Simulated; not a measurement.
# What each rung costs, and what it gives

Saddle point of CH₇AlO₃, singlet (AlH₃O₂ ([OH][AlH][OH]) + CH₄O ([CH3][OH]) → CH₅AlO₃ ([CH3][O][Al]([OH])[OH]) + H₂; bonds formed: H2–H5; dative contacts that become bonds: Al1–O6; bonds broken: Al1–H2, H5–O6), PBE0-D4/def2-TZVP structure:

```csv
atom,x (Å),y (Å),z (Å)
Al1,-0.6917,-0.5100,0.5517
H2,0.0860,0.2253,1.9561
O3,-1.0444,-2.1248,0.9177
O4,-1.7368,0.5621,-0.2536
H5,0.7980,0.2550,1.1748
O6,1.0083,-0.1328,0.0233
C7,1.4264,0.7802,-0.9787
H8,-1.7789,-2.6186,0.5630
H9,-2.6894,0.5344,-0.2130
H10,2.4642,1.0632,-0.7951
H11,1.3627,0.2926,-1.9531
H12,0.7956,1.6732,-0.9932
```

Barriers are electronic and count from the start structure reached by relaxing down the imaginary mode.

Program: an electronic-structure code. Basis: as named in each row. Cores are frozen in the correlated methods. B3LYP uses VWN-RPA correlation. Extrapolation: Hartree–Fock as exp(−7.88 √X), correlation as X^−2.97.

Times are rough, for one single point on 8 threads of a shared host (Intel Xeon Platinum 8259CL).

The estimate by CCSD(T) at an estimated basis limit (MP2 extrapolated from triple and quadruple zeta, plus CCSD(T) − MP2 in triple zeta) is 20.63 kcal/mol.

```json
{"method": "HF", "basis": "STO-3G", "time (s)": "under 1", "barrier (kcal/mol)": "49.75", "method less estimate": "29.13"}
{"method": "PBE-D4", "basis": "STO-3G", "time (s)": "under 1", "barrier (kcal/mol)": "19.24", "method less estimate": "-1.39"}
{"method": "SPW92", "basis": "def2-SVP", "time (s)": "under 1", "barrier (kcal/mol)": "11.99", "method less estimate": "-8.64"}
{"method": "B3LYP-D4", "basis": "6-31G", "time (s)": "under 1", "barrier (kcal/mol)": "28.09", "method less estimate": "7.47"}
{"method": "PBE-D4", "basis": "def2-SVP", "time (s)": "under 1", "barrier (kcal/mol)": "14.59", "method less estimate": "-6.04"}
{"method": "PBE0-D4", "basis": "def2-SVP", "time (s)": "under 1", "barrier (kcal/mol)": "18.56", "method less estimate": "-2.07"}
{"method": "SPW92", "basis": "def2-TZVPP", "time (s)": "under 1", "barrier (kcal/mol)": "11.81", "method less estimate": "-8.82"}
{"method": "PBE-D4", "basis": "def2-TZVPP", "time (s)": "1", "barrier (kcal/mol)": "14.29", "method less estimate": "-6.34"}
{"method": "BLYP-D4", "basis": "def2-TZVPP", "time (s)": "1", "barrier (kcal/mol)": "15.93", "method less estimate": "-4.70"}
{"method": "B3LYP-D4", "basis": "def2-TZVPP", "time (s)": "2", "barrier (kcal/mol)": "18.52", "method less estimate": "-2.11"}
{"method": "BHLYP-D4", "basis": "def2-TZVPP", "time (s)": "2", "barrier (kcal/mol)": "22.69", "method less estimate": "2.06"}
{"method": "PBE0-D4", "basis": "def2-TZVPP", "time (s)": "2", "barrier (kcal/mol)": "17.73", "method less estimate": "-2.90"}
{"method": "wB97M-V", "basis": "def2-SVP", "time (s)": "2", "barrier (kcal/mol)": "20.56", "method less estimate": "-0.07"}
{"method": "CAM-B3LYP-D4", "basis": "def2-TZVPP", "time (s)": "2", "barrier (kcal/mol)": "19.68", "method less estimate": "-0.95"}
{"method": "r2SCAN-D4", "basis": "def2-TZVPP", "time (s)": "2", "barrier (kcal/mol)": "15.63", "method less estimate": "-5.00"}
{"method": "CCSD(T)", "basis": "def2-SVP", "time (s)": "2", "barrier (kcal/mol)": "22.60", "method less estimate": "1.97"}
{"method": "r2SCAN0-D4", "basis": "def2-TZVPP", "time (s)": "2", "barrier (kcal/mol)": "18.46", "method less estimate": "-2.17"}
{"method": "B2PLYP", "basis": "def2-TZVPP", "time (s)": "3", "barrier (kcal/mol)": "19.11", "method less estimate": "-1.52"}
{"method": "PBE-QIDH", "basis": "def2-TZVPP", "time (s)": "3", "barrier (kcal/mol)": "19.68", "method less estimate": "-0.95"}
{"method": "RPA on PBE", "basis": "def2-TZVPP", "time (s)": "4", "barrier (kcal/mol)": "20.49", "method less estimate": "-0.13"}
{"method": "wB97X-V", "basis": "def2-TZVPP", "time (s)": "4", "barrier (kcal/mol)": "20.41", "method less estimate": "-0.22"}
{"method": "B97M-V", "basis": "def2-TZVPP", "time (s)": "4", "barrier (kcal/mol)": "19.47", "method less estimate": "-1.16"}
{"method": "wB97M-V", "basis": "def2-TZVPP", "time (s)": "4", "barrier (kcal/mol)": "20.41", "method less estimate": "-0.22"}
{"method": "MP2", "basis": "def2-QZVPP", "time (s)": "12", "barrier (kcal/mol)": "18.79", "method less estimate": "-1.84"}
{"method": "CCSD(T)", "basis": "def2-TZVPP", "time (s)": "59", "barrier (kcal/mol)": "20.70", "method less estimate": "0.07"}
```

All methods are single points on the PBE0-D4 structures.

No T1 diagnostic of these runs exceeds 0.013.

The step is the kind of ligand exchange by which a precursor binds to a hydroxyl group, or is hydrolysed, in atomic layer deposition of oxides.

Labels in which every atom is bracketed show which atoms are joined, not bond orders.
